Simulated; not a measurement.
All-electron atom: Th48+ in [Kr] 4d5 5p1 (not the ground configuration). All-electron calculation, Dirac Kohn-Sham, PBE, spin-unpolarised, spherical densities, finite nucleus; open shells are shared between the two j in proportion to 2j + 1; Fermi nuclear charge, rms radius 5.7848 fm. Program: a radial shooting solver on a logarithmic mesh with Libxc functionals.

Normalised radial functions P(r) = r R(r) (large component), r in bohr:

r,4d5/2
0.001999,0.0003
0.002272,0.0004
0.002582,0.0005
0.002935,0.0008
0.003336,0.0011
0.003791,0.0016
0.004309,0.0023
0.004897,0.0032
0.005566,0.0046
0.006326,0.0066
0.00719,0.0093
0.008171,0.0132
0.009287,0.0186
0.01056,0.0260
0.012,0.0363
0.01363,0.0504
0.0155,0.0694
0.01761,0.0949
0.02002,0.1288
0.02275,0.1730
0.02586,0.2300
0.02939,0.3021
0.03314,0.3850
0.03766,0.4912
0.0428,0.6152
0.04865,0.7544
0.05529,0.9025
0.06284,1.0489
0.07142,1.1775
0.08118,1.2669
0.09226,1.2915
0.1049,1.2245
0.1192,1.0426
0.1355,0.7330
0.154,0.3004
0.175,-0.2265
0.1989,-0.7940
0.226,-1.3281
0.2569,-1.7477
0.292,-1.9834
0.3318,-1.9986
0.3771,-1.8051
0.4286,-1.4618
0.4872,-1.0565
0.5537,-0.6755
0.6293,-0.3774
0.7153,-0.1815
0.8129,-0.0737
0.9239,-0.0248
1.05,-0.0067
1.193,-0.0014
1.356,-0.0002
1.542,0.0000
1.752,0.0000

4d5/2: eigenvalue -2656.7 eV, 1 radial node at r = 0.166 bohr, <r> = 0.323 bohr, 90 % of the charge inside 0.470 bohr.

The calculation behind this took 0.1 s on one thread (processor not recorded).
